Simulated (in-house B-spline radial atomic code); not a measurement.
A run on Al- that did not converge. Method: non-relativistic LC-wPBE, spin-polarised, spherical fractional occupations, point nucleus; computed with a B-spline radial code for spherical atoms.

Command:
```bash
python run_scf.py task.json out
```
Settings:
```
Z                13
configuration    [Ne] 3s2 3p2
hamiltonian      nr
method           lc_wpbe
spin_polarised   True
```

First and last ten iterations of the last attempt (damped for 15 steps, keeping 80 % of the old Fock matrix, then DIIS):
```
 iter        energy (Eh)    residual
    1        -241.819373    2.00e-01
    2        -242.149984    6.19e-02
    3        -242.191658    4.26e-02
    4        -242.212136    2.93e-02
    5        -242.222285    2.01e-02
    6        -242.227368    1.37e-02
    7        -242.229970    9.38e-03
    8        -242.231350    6.42e-03
    9        -242.028940    2.49e-02
   10        -242.227704    6.60e-03
  111        -242.036763    2.08e-02
  112        -242.037124    2.07e-02
  113        -242.037191    2.07e-02
  114        -242.234023    2.01e-04
  115        -242.075409    1.86e-02
  116        -242.140674    1.42e-02
  117        -242.181529    1.06e-02
  118        -242.162851    1.24e-02
  119        -242.162640    1.24e-02
  120        -242.155645    1.30e-02
 not converged after 120 iterations
```

The smallest residual met was 2.0e-04; the threshold is about 1e-07. No energy from this run should be used.

Timing: the run behind this lasted 8.2 s of wall time on one thread (processor not recorded).
